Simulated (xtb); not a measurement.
Someone meant to run xtb with GFN2-xTB with ALPB(water) on F4OW, charge +1, doublet, geometry from GFN2-xTB (such geometries of metal compounds can be far from the true shape) (the multiplicity is a formal guess).

Here is a job for xtb.
```
$ xtb mol.xyz --gfn 2 --chrg 1 --uhf 1 --alpb water --json

# file mol.xyz
6

W     0.01724362   -0.01447466    0.05404266
O     0.53338111   -0.44773141    1.67165198
F    -1.64758387    0.74536382    0.15902510
F     0,57339068    1.69697755   -0.29475267
F     1.33963515   -0.48686513   -1.12415693
F    -0.88133939   -1.43847887   -0.67037916
```

What the program printed (banner, timings and long lists left out):

```
   ID    Z sym.   atoms
    1   74 W      1
    2    8 O      2
    3    9 F      3-6

           -------------------------------------------------
          |                Calculation Setup                |
           -------------------------------------------------

           -------------------------------------------------
          |                 G F N 2 - x T B                 |
           -------------------------------------------------

      * Solvation model:               ALPB
        Solvent                        water
        Parameter file                 internal GFN2-xTB/ALPB
        Dielectric constant                8.0200E+01
        Reference state                gsolv [1 M gas/solution]
        Free energy shift                  1.0808E-03 Eh       6.7819E-01 kcal/mol
        Temperature                        2.9815E+02 K
        Density                            1.0000E+00 kg/L
        Solvent mass                       1.8000E+01 g/mol
        Interaction kernel             P16
        Born radius scaling (c1)           1.4744E+00
        Born radii integrator          GBOBC
        Born offset                        0.0000E+00 a0       0.0000E+00 AA
        H-bond correction              true
        Ion screening                  false
        Surface tension                    1.0000E-05 Eh       1.5569E+01 dyn/cm
        Grid points                               230 per atom

          ...................................................
          :                      SETUP                      :
          :.................................................:
          :  # basis functions                  30          :
          :  # atomic orbitals                  29          :
          :  # shells                           13          :
          :  # electrons                        39          :
          :  max. iterations                   250          :
          :  Hamiltonian                  GFN2-xTB          :
          :  restarted?                      false          :
          :  GBSA solvation                   true          :
          :  PC potential                    false          :
          :  electronic temp.          300.0000000     K    :
          :  accuracy                    1.0000000          :
          :  -> integral cutoff          0.2500000E+02      :
          :  -> integral neglect         0.1000000E-07      :
          :  -> SCF convergence          0.1000000E-05 Eh   :
[...]
         :: total energy             -25.181447121142 Eh    ::
[...]
                  HL-Gap            0.2435238 Eh            6.6266 eV
             Fermi-level           -0.5522755 Eh          -15.0282 eV

     #   Z          covCN         q      C6AA      α(0)
     1  74 W        3.869     2.028   298.258    38.090
     2   8 O        0.830    -0.191    17.930     5.677
     3   9 F        0.819    -0.175    10.975     3.914
     4   9 F        0.820    -0.205    11.281     3.968
     5   9 F        0.760    -0.228    11.533     4.011
     6   9 F        0.760    -0.230    11.549     4.014

 Mol. C6AA /au·bohr⁶  :       1162.588445
 Mol. C8AA /au·bohr⁸  :      83191.282266
 Mol. α(0) /au        :         59.672834

Wiberg/Mayer (AO) data.
largest (>0.10) Wiberg bond orders for each atom

 ---------------------------------------------------------------------------
     #   Z sym  total        # sym  WBO       # sym  WBO       # sym  WBO
 ---------------------------------------------------------------------------
     1  74 W    5.150 --     2 O    1.484     5 F    0.976     6 F    0.971
                             4 F    0.898     3 F    0.821
     2   8 O    2.051 --     1 W    1.484     3 F    0.233     4 F    0.161
     3   9 F    1.314 --     1 W    0.821     2 O    0.233     4 F    0.120
     4   9 F    1.308 --     1 W    0.898     2 O    0.161     3 F    0.120
     5   9 F    1.263 --     1 W    0.976
     6   9 F    1.261 --     1 W    0.971
 ---------------------------------------------------------------------------

Topologies differ in total number of bonds
Writing topology from bond orders to xtbtopo.mol

molecular dipole:
                 x           y           z       tot (Debye)
 q only:        0.222       0.038       0.441
   full:        0.187       0.282       0.097       0.894
molecular quadrupole (traceless):
                xx          xy          yy          xz          yz          zz
 q only:       -0.065       0.628      -0.803       0.457      -0.660       0.868
  q+dip:       -0.265       0.958      -0.775       0.489      -0.852       1.040
   full:        0.188       1.532      -0.722       0.219      -0.934       0.534

           -------------------------------------------------
          | TOTAL ENERGY              -25.181447121142 Eh   |
          | GRADIENT NORM               0.097906838328 Eh/α |
          | HOMO-LUMO GAP               6.626620023789 eV   |
           -------------------------------------------------

normal termination of xtb
```

**Question.** Why isn't this the intended calculation, and what should change?

**Answer.** A coordinate of atom 4 has a decimal comma. The run ends without an error, but with the wrong result: -25.18145 Eh against -25.20560 Eh for the correct input (15.16 kcal/mol). Signs: gap 6.63 eV in place of 7.29 eV; gradient norm 0.098 Eh/bohr in place of 0.011 Eh/bohr. Mend: use a decimal point.
```diff
-F     0,57339068    1.69697755   -0.29475267
+F      0.57339068     1.69697755    -0.29475267
```
